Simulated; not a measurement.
A set of 12 reactions (ligand exchange), with CCSD(T)/CBS values in kJ/mol:

```json
{"reaction": "`CC([SiH3])[SiH3]` + `[OH][Ga]([Cl])[Cl]` → `[SiH3][O][Ga]([Cl])[Cl]` + `CC[SiH3]`", "ΔE": "-97.9"}
{"reaction": "`N[Si](O)([SiH3])Cl` + H–F → `N[Si](O)(F)Cl` + SiH₄", "ΔE": "-163.6"}
{"reaction": "`N[SiH]([GaH2])[TeH]` + `C[SiH2]O` → `C[SiH2][O][GaH2]` + `N[SiH2][TeH]`", "ΔE": "-44.1"}
{"reaction": "`N/C(Cl)=N/[SiH3]` + `C=C[SiH](C)O` → `C=C[SiH](C)O[SiH3]` + `N=C(N)Cl`", "ΔE": "-56.5"}
{"reaction": "`CB(O)[SiH2]O` + `OCS` → `CB(O)SCO` + `O[SiH3]`", "ΔE": "-97.1"}
{"reaction": "`C=C[SiH2][SiH2]C` + `BS` → `BS[SiH2][SiH2]C` + `C=C`", "ΔE": "-55.1"}
{"reaction": "`C=C[SiH2][SiH2]C` + HCl → `C[SiH2][SiH2]Cl` + `C=C`", "ΔE": "-94.5"}
{"reaction": "`F[CH2][GaH][SiH3]` + HI → `F[CH2][GaH][I]` + SiH₄", "ΔE": "-132.6"}
{"reaction": "`C[Se][BH][GeH3]` + H–F → `C[Se]BF` + GeH₄", "ΔE": "-111.4"}
{"reaction": "`[O]=[W]([OH])([Cl])([Cl])[Cl]` + H–F → `[O]=[W]([F])([Cl])([Cl])[Cl]` + H₂O", "ΔE": "-18.5"}
{"reaction": "`N/C(Cl)=N/[SiH3]` + `O[Si]F` → `F[Si]O[SiH3]` + `N=C(N)Cl`", "ΔE": "-45.6"}
{"reaction": "`CB(C)SS` + `N=C=O` → `CB(C)N=C=O` + `SS`", "ΔE": "-55.4"}
```

Isolated molecules relaxed with PBE0-D4/def2-TZVP; ΔE leaves out vibrations. CCSD(T)/CBS adds triple-zeta CCSD(T) − MP2 to the extrapolated MP2 energy (def2 sets, frozen cores). This one scheme is used for every species. Double bonds are as drawn, so ΔE can hold a change between cis and trans. Functionals use def2-TZVPP. Elements past krypton have def2 core potentials. For Ga, Ge, I, Se, Te, W outer-core shells are correlated without core-valence functions, which leaves a few kJ/mol of doubt a bond. Scalar relativity is left out up to krypton. Each species was taken in one conformer, which may not be the lowest. Close contacts that the SMILES don't draw, and that count in the energies: Te···Ga 2.88 Å in `N[SiH]([GaH2])[TeH]`; S···B 2.08 Å in `CB(C)SS`.

Give the mean, mean absolute and largest difference (level minus CCSD(T)/CBS, kJ/mol) for: PBE-D4, r2SCAN-D4, ωB97M-V, B2PLYP, PBE, PBE0, MP2/def2-TZVPP, SCS-MP2/def2-TZVPP, CCSD/def2-TZVPP, HF/def2-QZVPP, MP2/def2-QZVPP, SCS-MP2/def2-QZVPP, HF/CBS(def2), CCSD/CBS(def2). (Best estimate.)

The calculation gave: 
| level | mean | mean absolute | largest |
| --- | --- | --- | --- |
| PBE-D4 | 8.9 | 10.8 | 22.9 |
| r2SCAN-D4 | -1.1 | 4.6 | -16.0 |
| ωB97M-V | -3.2 | 4.8 | -18.3 |
| B2PLYP | -6.0 | 7.3 | -20.9 |
| PBE | 6.5 | 10.2 | 17.5 |
| PBE0 | 2.5 | 6.3 | -11.7 |
| MP2/def2-TZVPP | -1.1 | 5.8 | 12.6 |
| SCS-MP2/def2-TZVPP | -5.6 | 6.3 | -22.4 |
| CCSD/def2-TZVPP | -4.2 | 6.0 | -15.9 |
| HF/def2-QZVPP | -25.8 | 26.5 | -63.3 |
| MP2/def2-QZVPP | -1.0 | 5.1 | 11.8 |
| SCS-MP2/def2-QZVPP | -5.6 | 5.8 | -19.1 |
| HF/CBS(def2) | -26.0 | 26.7 | -63.6 |
| CCSD/CBS(def2) | -3.3 | 3.9 | -11.4 |

The largest T1 diagnostic in the set is 0.021, for `[O]=[W]([OH])([Cl])([Cl])[Cl]` (customary mark 0.02).

CCSD(T)/CBS is a level of theory with its own doubt, and the functionals carry their triple-zeta basis error, so these figures describe this set and don't rank the functionals.

Wall times of runs on species here (2 to 16 atoms): PBE-D4/def2-TZVPP single point (41 runs), 0.2 to 7.5 s each on 2 to 4 threads, plus one NVIDIA H100 GPU for 2 of the runs; r2SCAN-D4/def2-TZVPP single point (41 runs), 0.45 to 10 s each on 2 to 4 threads, plus one NVIDIA H100 GPU for 2 of the runs; wB97M-V/def2-TZVPP single point (41 runs), 0.55 to 31 s each on 2 to 4 threads, plus one NVIDIA H100 GPU for 2 of the runs; CCSD(T)/def2-QZVPP single point (13 runs), 0.75 to 33 s each on 2 threads, plus one NVIDIA H100 GPU for 4 of the runs; PBE0-D4/def2-TZVP relaxation (41 runs), 0.65 s to 4.4 min each on 2 to 4 threads, plus one NVIDIA H100 GPU for 2 of the runs; PBE0-D4/def2-TZVP vibrational analysis (38 runs), 0.8 s to 7.8 min each on 2 to 4 threads, plus one NVIDIA H100 GPU for one of the runs. They ran on various AMD EPYC, Arm Neoverse and Intel Xeon processors (where recorded). Some hosts and some GPUs were shared with other jobs. The program was a development build.
